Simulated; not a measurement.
System: B2O2, charge 0, multiplicity 3. 
Coordinates optimised at B3LYP-D3(BJ)/def2-TZVP:
```xyz
4

O     -1.8211    -0.2597     0.0101
B     -0.8245     0.4771    -0.5134
B      0.7206     0.0690     0.0254
O      1.8860    -0.0817     0.2949
```
Charge 0, spin multiplicity 3.

Parts of the frozen-core correlation energy in cc-pVDZ (hartree). Frozen orbitals: 4; correlated occupied orbitals by spin: 10 and 8; virtual: 42 and 44.

```tsv
term	value
reference (HF)	-199.07525
MP2 opposite-spin	[?]
MP2 same-spin	[?]
CCSD correlation	-0.47354
(T)	-0.01652
T1 diagnostic	0.030
largest doubles amplitude	[?]
<S^2> of the reference	2.007
```

Fill in the missing entries.


- MP2 opposite-spin, value: -0.32926
- MP2 same-spin, value: -0.11986
- largest doubles amplitude, value: 0.048
